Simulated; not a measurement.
C₃H₁₀AsCu⁻, that is Cu(AsMe3)H with one electron more. The state is a doublet with charge -1. Geometry PBE-D4/def2-SVP, that of the neutral singlet; atoms count from 1.

```tsv
atom	x (Å)	y (Å)	z (Å)
Cu1	-1.422	-0.679	2.215
As2	-0.213	-0.101	0.338
C3	1.464	-1.070	0.004
C4	-1.101	-0.315	-1.402
C5	0.414	1.756	0.194
H6	1.948	-0.709	-0.925
H7	1.246	-2.151	-0.086
H8	2.147	-0.919	0.862
H9	-1.393	-1.375	-1.532
H10	-2.017	0.306	-1.419
H11	-0.428	-0.010	-2.228
H12	-0.460	2.435	0.221
H13	1.066	1.987	1.058
H14	0.975	1.909	-0.749
H15	-2.226	-1.064	3.451
```

The highest occupied level of the charge -1 doublet lies above zero (up to 1.83 eV). By energy differences it is unbound by 0.65 eV (vertical, to the charge 0 singlet, at PBE0-D4/def2-TZVPD) and held by the finite basis.

**Question.** Estimate the Mulliken populations from the PBE0/def2-TZVPD orbitals of the program.

**Answer.** 
```tsv
atom	charge (e)	spin (α − β)	d electrons
Cu1	-1.65	0.64	9.84
As2	0.85	0.00	–
C3	-1.31	0.65	–
C4	-0.82	0.12	–
C5	-1.30	0.64	–
H6	0.30	-0.06	–
H7	0.60	-0.38	–
H8	0.18	0.01	–
H9	0.27	-0.07	–
H10	0.29	-0.09	–
H11	0.24	-0.01	–
H12	0.61	-0.39	–
H13	0.17	0.01	–
H14	0.30	-0.06	–
H15	0.25	-0.03	–
```
Mulliken values and Mayer orders depend strongly on the basis. With diffuse functions, as here, like atoms can get unlike values, and bond orders can come out too low or too high.

**Question.** Where does the spin sit?

**Answer.** Summed by element: Cu 0.64, As 0.00, C 1.41, H -1.06, of 1 unpaired in all. Largest on single atoms: C3 0.65, Cu1 0.64, C5 0.64.

**Question.** And the Mayer bond orders between bonded heavy atoms (over 0.3)?

**Answer.** Cu1–As2 0.35 (2.31 Å); As2–C3 0.82 (1.96 Å); As2–C4 0.84 (1.97 Å); As2–C5 0.82 (1.97 Å). Values over 0.3 also appear between atoms too far apart for a bond (Cu1–C3 0.82 at 3.66 Å; Cu1–C5 0.81 at 3.66 Å; C3–C5 0.95 at 3.02 Å); they arise where an orbital or an unpaired electron spreads over both atoms.
